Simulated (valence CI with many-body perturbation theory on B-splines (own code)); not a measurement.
**Md LXXX: magnetic and hyperfine properties of the levels**

Computed by valence CI with perturbative core correlation (CI+MBPT): four valence electrons over a frozen Dirac-Fock core [Ar], a basis of 9 s, 9 p, 10 d, 8 f, 5 g, 3 h, 1 i functions for each j, with the one-electron correlation potential Σ1, the two-electron term Σ2, the three-electron term Σ3, Breit, model QED; selected CI, second order for the rest (own B-spline code, finite nucleus).

No measured spectrum was set against this ion. As an estimate, large intervals hold to a few tenths of a per cent, small ones and those within an open d or f shell to about a per cent. Only levels of the ground parity were solved; by the run's estimate the other parity begins above the list, which can be wrong where configurations are misplaced.

A/g_I is the dipole constant over the nuclear g factor μ/I (μ in nuclear magnetons, uniformly magnetised nucleus), B/Q the quadrupole constant per barn. Both hold the static response of the core; the bare values leave it out. Large factors of s and p1/2 electrons are usually good to 5 to 10 %; those of open d and f shells near neutrality can be off by tens of per cent, and small factors of p3/2, d and f electrons come from cancelling terms and can be off by a factor of two or in sign, in half-filled shells by more. B is blank for J = 1/2, where it vanishes, and for nearly pure S terms. Energies count from the lowest level. Levels with J = 0 are left out.

Levels are named by their leading jj configuration (3d3/2^4 stands for four electrons in 3d with j = 3/2), which in mixed levels can hold well under half, so a name can repeat and another be missing.

| Level | E (cm⁻¹) | g | A/g_I (MHz) | A/g_I bare | B/Q (MHz/b) | B/Q bare |
| --- | --- | --- | --- | --- | --- | --- |
| (3d3/2^3 3d5/2) J=1 | 2420900 | 1.479 | -39800 | -34900 | 50300 | 50100 |
| (3d3/2^3 3d5/2) J=4 | 2540500 | 1.032 | 198000 | 199000 | 3330 | 1740 |
| (3d3/2^3 3d5/2) J=2 | 2611300 | 1.148 | 136000 | 138000 | 235000 | 235000 |
| (3d3/2^3 3d5/2) J=3 | 2644500 | 1.069 | 180000 | 181000 | 187000 | 187000 |

Time and hardware: the calculation behind this took 44 s of wall time on one thread of Arm Neoverse V1. The host was shared, so the time is rough.
